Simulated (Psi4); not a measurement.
GeS (SMILES [S]=[Ge]), singlet, at a GFN2-xTB geometry; PBE0/def2-SVP (Psi4).

Starting point, a job that works:

The Psi4 input:
```
memory 2 GB

molecule mol {
0 1
  Ge   -0.000000   -0.000000   -0.678348
  S     0.000000    0.000000    1.356695
}

set basis def2-svp
set reference rks

energy('pbe0')
print_variables()
```

It converges to -2474.43933 Eh.

Edit:
```diff
 0 1
-  Ge   -0.000000   -0.000000   -0.678348
-  S     0.000000    0.000000    1.356695
+Gex   -0.00000000   -0.00000000   -0.67834772
+S     0.00000000    0.00000000    1.35669544
 }
```

Q: Predict the outcome of the edited job.

A: The element symbol of atom 1 was typed as Gex. The program stops before any SCF cycle: `qcelemental.exceptions.NotAnElementError: Gex`.

Edit:
```diff
 set reference rks
+set scf_type ri
```

Q: What happens when this is run?

A: scf_type has a value that isn't offered. The program stops before any SCF cycle: `Fatal Error: RI is not a valid choice`.

Edit:
```diff
-memory 2 GB
+memory 2 MB
```

Q: Predict the outcome of the edited job.

A: The memory is far too small. The program stops before any SCF cycle: `psi4.driver.p4util.exceptions.ValidationError: set_memory(): Requested 1.91 MiB (2.0 MB); minimum 250 MiB (263 MB). Please, sir, I want some more.`.

Edit:
```diff
 0 1
-  Ge   -0.000000   -0.000000   -0.678348
-  S     0.000000    0.000000    1.356695
+Ge   -0,00000000   -0.00000000   -0.67834772
+S     0.00000000    0.00000000    1.35669544
 }
```

Q: Predict the outcome of the edited job.

A: A coordinate of atom 1 has a decimal comma. The program stops before any SCF cycle: `qcelemental.exceptions.MoleculeFormatError: Unprocessable Molecule remnants under [psi4, xyz, xyz+, psi4+]:`.
